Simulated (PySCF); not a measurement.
## GeH5S3N

The system: GeH5S3N, a small molecule; neutral, singlet. The structure, one conformer, was relaxed in the gas phase by PBE0-D3(BJ)/def2-SVP. No frequency run checks that it is a minimum.

SMILES: [NH2][Ge]([SH])([SH])[SH]

```tsv
atom	x (Å)	y (Å)	z (Å)
S1	-0.101	-2.205	-0.529
Ge2	-0.015	-0.041	0.022
S3	-0.139	1.022	-1.926
S4	1.818	0.445	1.173
N5	-1.354	0.529	1.106
H6	0.527	-2.001	-1.708
H7	0.430	2.145	-1.435
H8	2.534	-0.540	0.589
H9	-1.381	0.104	2.029
H10	-2.278	0.515	0.682
```

Shieldings: GIAO PBE0/pcSseg-2. Shifts are against computed references at the same level: H TMS (σ 31.24 ppm). Core levels by delta-SCF with SCAN, pcX-2 on the ionised atom and pcseg-1 elsewhere, spin-free X2C (2p3/2 is the spin-free 2p value less a third of a first-order spin-orbit splitting); from the vacuum level, for chosen atoms.

Task: Give the shieldings and core levels atom by atom.

Result: 
| atoms | bonded to | σ (ppm) | δ (ppm) | core level (eV) |
| --- | --- | --- | --- | --- |
| S1 | 1 Ge + 1 H | 593.5 | - | 2p3/2 169.16 |
| Ge2 | 1 N + 3 S | 1206.5 | - | - |
| S3 | 1 Ge + 1 H | 599.1 | - | 2p3/2 169.28 |
| S4 | 1 Ge + 1 H | 585.2 | - | 2p3/2 169.27 |
| N5 | 1 Ge + 2 H | 213.8 | - | 1s 404.83 |
| H6 | 1 S | 29.57 | 1.68 | - |
| H7 | 1 S | 29.69 | 1.56 | - |
| H8 | 1 S | 30.03 | 1.22 | - |
| H9 | 1 N | 30.02 | 1.23 | - |
| H10 | 1 N | 30.38 | 0.87 | - |

Values are those of this one static structure; atoms that internal rotation interchanges would show their mean in an NMR spectrum.

Task: By CAM-B3LYP/def2-SVPD (TDDFT singlets, Tamm-Dancoff triplets, ionisation by delta-SCF), where does absorption start, and what does vertical ionisation take?

Result: The lowest singlet lies at 5.29 eV (f 0.011), the strongest of the first 6 at 6.24 eV (f 0.083), the lowest triplet at 4.87 eV; vertical ionisation takes 9.58 eV.

Shieldings and excitations lack spin-orbit coupling, which matters at and next to atoms heavier than Zn.

The 3 runs behind this took 5.9 min in all, one thread each of Arm Neoverse V1 on a shared host, launched as `OMP_NUM_THREADS=1 python cluster_run.py task.json out`.
